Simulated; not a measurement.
Two structures of C$_{2}$H$_{7}$AlS, closed shell, reached by relaxing down either side of one saddle point (PBE0-D4/def2-TZVP). Energies are electronic, without zero-point energy. Program: an electronic-structure code. Basis: def2-TZVPP and def2-QZVPP. Cores are frozen in the correlated methods. Extrapolation: Hartree–Fock as exp(−7.88 √X), correlation as X^−2.97. First:

```json
{"atom": "Al1", "x (Å)": "0.0629", "y (Å)": "-0.1431", "z (Å)": "-0.3477"}
{"atom": "C2", "x (Å)": "0.5764", "y (Å)": "1.4988", "z (Å)": "0.5707"}
{"atom": "S3", "x (Å)": "0.7111", "y (Å)": "-0.4917", "z (Å)": "-2.4163"}
{"atom": "H4", "x (Å)": "1.3768", "y (Å)": "0.6711", "z (Å)": "-2.5141"}
{"atom": "C5", "x (Å)": "-1.0190", "y (Å)": "-1.5457", "z (Å)": "0.4619"}
{"atom": "H6", "x (Å)": "1.1739", "y (Å)": "2.1712", "z (Å)": "-0.0487"}
{"atom": "H7", "x (Å)": "1.1560", "y (Å)": "1.2710", "z (Å)": "1.4715"}
{"atom": "H8", "x (Å)": "-0.3104", "y (Å)": "2.0491", "z (Å)": "0.9023"}
{"atom": "H9", "x (Å)": "-1.9950", "y (Å)": "-1.1575", "z (Å)": "0.7713"}
{"atom": "H10", "x (Å)": "-0.5394", "y (Å)": "-1.9383", "z (Å)": "1.3646"}
{"atom": "H11", "x (Å)": "-1.1932", "y (Å)": "-2.3849", "z (Å)": "-0.2154"}
```

Second:

```tsv
atom	x (Å)	y (Å)	z (Å)
Al1	-0.1182	-1.1487	-1.2593
C2	0.7748	1.6697	0.3243
S3	0.7515	-0.8612	-3.0433
H4	1.0459	1.3965	-0.6979
C5	-0.9990	-1.5350	0.4189
H6	1.1997	2.6484	0.5454
H7	1.1771	0.9423	1.0302
H8	-0.3096	1.7250	0.4268
H9	-1.7557	-0.7791	0.6402
H10	-0.2778	-1.5473	1.2390
H11	-1.4888	-2.5107	0.3756
```

Problem. Which bonds change from the first to the second?

Solution. C₂H₇AlS ([CH3][Al]([CH3])[SH]) → CH₃AlS ([CH3][Al][S]) + CH₄; bonds formed: C2–H4; bonds broken: Al1–C2, S3–H4.

Problem. Give the saddle point's structure and its height above each. (Judge from chemistry; the value comes from the calculation.)

Solution. The calculation gives: 1.957 eV above the first and 1.140 eV above the second (CCSD(T) at an estimated basis limit (MP2 extrapolated from triple and quadruple zeta, plus CCSD(T) − MP2 in triple zeta)).
Al1  (0.039, -0.454, -0.702)
C2  (0.671, 1.376, 0.172)
S3  (0.947, -0.143, -2.540)
H4  (0.971, 0.951, -1.139)
C5  (-1.024, -1.512, 0.523)
H6  (1.260, 2.249, -0.125)
H7  (1.171, 0.955, 1.051)
H8  (-0.318, 1.755, 0.450)
H9  (-1.925, -0.973, 0.830)
H10  (-0.460, -1.754, 1.427)
H11  (-1.333, -2.449, 0.053)
(Å)

The T1 diagnostic stays at or below 0.016.

Labels in which every atom is bracketed show which atoms are joined, not bond orders.

For scale, one of the runs: CCSD(T)/def2-TZVPP, 244 basis functions, launched by `dft run in.yaml --threads 4 --pin off --events-out ev --progress --plain --max-ram 9574MiB`. Hardware: 4 CPU threads of an Intel Xeon, shared host. Wall time 2.3 min; peak host memory 4.5 GiB.
